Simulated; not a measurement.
Cost and result up the ladder for Ni(C5H4Et)2 (C₁₄H₁₈Ni) (33 atoms). Charge 0, multiplicity 3. Geometry: PBE-D4/def2-SVP.

```xyz
33

C    -1.955   -0.322   -0.922
C    -2.290   -0.178   -2.380
C    -3.764   -0.489   -2.684
C    -2.082    0.693    0.088
C    -1.720    0.126    1.353
C    -1.371   -1.246    1.137
C    -1.519   -1.522   -0.262
C     1.954    0.322    0.923
C     2.307    0.111    2.369
C     3.787    0.399    2.666
C     1.519    1.553    0.321
C     1.352    1.340   -1.086
C     1.688   -0.024   -1.367
C     2.061   -0.648   -0.132
Ni   -0.007    0.027    0.006
H    -2.050    0.854   -2.713
H    -1.636   -0.851   -2.976
H    -4.438    0.191   -2.125
H    -4.021   -1.526   -2.388
H    -3.986   -0.378   -3.766
H    -2.390    1.731   -0.089
H    -1.704    0.652    2.316
H    -1.041   -1.957    1.905
H    -1.319   -2.483   -0.754
H     1.666    0.760    3.003
H     2.066   -0.934    2.657
H     4.047    1.448    2.415
H     4.449   -0.257    2.066
H     4.024    0.236    3.738
H     1.332    2.492    0.858
H     1.018    2.086   -1.818
H     1.657   -0.507   -2.352
H     2.365   -1.696   -0.004
```

The program on 2 threads of AMD EPYC 7R13 on a shared host and a share (18 GiB) of an NVIDIA H100 80GB HBM3. Times are rough, and most runs start from the orbitals of an earlier one. PBE0-D4/def2-TZVP serves as the yardstick here, not as an exact answer. Differences are given only for rows in sets of like size (and for xTB, whose basis is part of the method), since another set adds its own error. Binding counts from free atoms at the same level (C triplet, Ni triplet, H doublet; other spins of the atoms weren't run), without zero-point energy or a counterpoise term.

LC-ωPBE has ω = 0.4 bohr⁻¹. Correlated methods freeze 19 core orbitals; core or outer-core shells of Ni are correlated, in sets that lack core-valence functions. Single mean-field runs in def2-TZVP are fitted with def2-universal-jkfit. No other spin state of charge 0 was run. Another isomer (triplet) lies 0.27 eV lower at PBE0-D4/def2-TZVP; other spin states weren't run for this one.

Correlated methods converge slowly with the basis.

| level | functions | wall time | binding energy per atom (eV) | difference from PBE0-D4/def2-TZVP (eV) |
| --- | --- | --- | --- | --- |
| PBE-D4/def2-SVP | 317 | 5.5 s | 4.86 | – |
| r2SCAN-D4/def2-TZVP | 587 | 7 s | 4.66 | -0.02 |
| PBE-D4/def2-TZVP (with forces) | 587 | 7.5 s | 4.77 | 0.09 |
| LC-ωPBE/def2-TZVP | 587 | 7.5 s | 4.63 | -0.05 |
| PBE0-D4/def2-SVP | 317 | 8 s | 4.76 | – |
| PBE0-D4/def2-TZVP | 587 | 9 s | 4.68 | 0.00 |
| MP2/def2-TZVP | 587 | 14 s | 4.57 | -0.10 |
